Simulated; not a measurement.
## Match the barriers

Saddle point of C₂H₄BrCl, closed shell (C₂H₄BrCl (CC(Cl)Br) → C₂H₃Cl (C=CCl) + HBr; bonds formed: Br1–H8; bonds broken: Br1–C2, C5–H8), PBE0-D4/def2-TZVP structure:

| atom | x (Å) | y (Å) | z (Å) |
| --- | --- | --- | --- |
| Br1 | -2.3861 | -0.5410 | 0.4232 |
| C2 | 0.4637 | -0.6507 | -0.1030 |
| H3 | 0.1098 | -1.3049 | -0.8900 |
| Cl4 | 1.1677 | -1.4259 | 1.1879 |
| C5 | 0.3247 | 0.7455 | -0.1645 |
| H6 | 0.8854 | 1.3283 | 0.5588 |
| H7 | 0.2732 | 1.1495 | -1.1740 |
| H8 | -0.8384 | 0.6993 | 0.1616 |

Basis: def2-TZVPP, with def2-QZVPP for the basis limit; cores frozen in the correlated methods. Filled d shells of the heavier atoms are correlated. The def2 sets are not built for correlating such inner shells, so the correlated values are less sure here. B3LYP uses VWN-RPA correlation. Extrapolation: Hartree–Fock as exp(−7.88 √X), correlation as X^−2.97. Four methods, as single points on the PBE0-D4 structures, gave these electronic barriers from the start structure: 1.824, 2.090, 2.508, 2.568 eV.

(1) The methods were, in alphabetical order, B3LYP-D4, BLYP-D4, CCSD(T), HF. Which gave which? (A judgement: the text doesn't fix the answer.)

The T1 diagnostic stays at or below 0.028. The T1 diagnostic is large here, which may signal multireference character or strong orbital relaxation, so CCSD(T) is less sure.

## Answers

(1) The calculation gives: BLYP-D4 1.824; B3LYP-D4 2.090; CCSD(T) 2.508; HF 2.568 eV. For comparison, CCSD(T) at an estimated basis limit (MP2 extrapolated from triple and quadruple zeta, plus CCSD(T) − MP2 in triple zeta) gives 2.486 eV.

For scale, one of the runs: CCSD(T)/def2-TZVPP, 208 basis functions, launched by `dft run in.yaml --threads 4 --pin off --events-out ev --progress --plain --max-ram 9574MiB`. Hardware: 4 CPU threads of a Oxide Virtual Turin-like, shared host. Wall time 75 s; peak host memory 2.8 GiB.
